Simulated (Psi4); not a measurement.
Input for Psi4:
```
memory 2 GB

molecule {
1 2
C     1.17486600   -0.47772752    0.64346424
C     0.78808183    0.81384632    0.85974479
C    -0.27270495    1.14091680   -0.16480281
C    -1.32582170    0.24940099    0.45008430
C    -0.93903754   -1.04217285    0.23380375
C     0.36763190   -0.99733600   -0.52286403
C     0.18725884    0.28323646   -1.35653456
H     1.88225086   -1.06032231    1.20773834
H     1.12040016    1.48369710    1.63374723
H    -0.52038085    2.18306297   -0.32266910
H    -2.18604264    0.60082512    0.99298053
H    -1.42419194   -1.94319429    0.56697164
H     0.70397232   -1.90537355   -1.00729843
H    -0.57381316    0.18453533   -2.12817486
H     1.11615896    0.63578433   -1.80066947
}

set {
  basis sto-3g
  reference uhf
}

energy('scf')
print_variables()
```

Question: What is the computed total energy (Psi4 with HF/STO-3G)?

Answer: -266.2024 Eh

Question: Give the <S^2> at the level HF/STO-3G.

Answer: 0.757

Question: Give the nuclear repulsion energy at the level HF/STO-3G.

Answer: 291.7053 Eh

Question: What is the computed number of basis functions (HF/STO-3G)?

Answer: 43

These values belong to the state on which the SCF converged, which isn't shown to be the lowest.
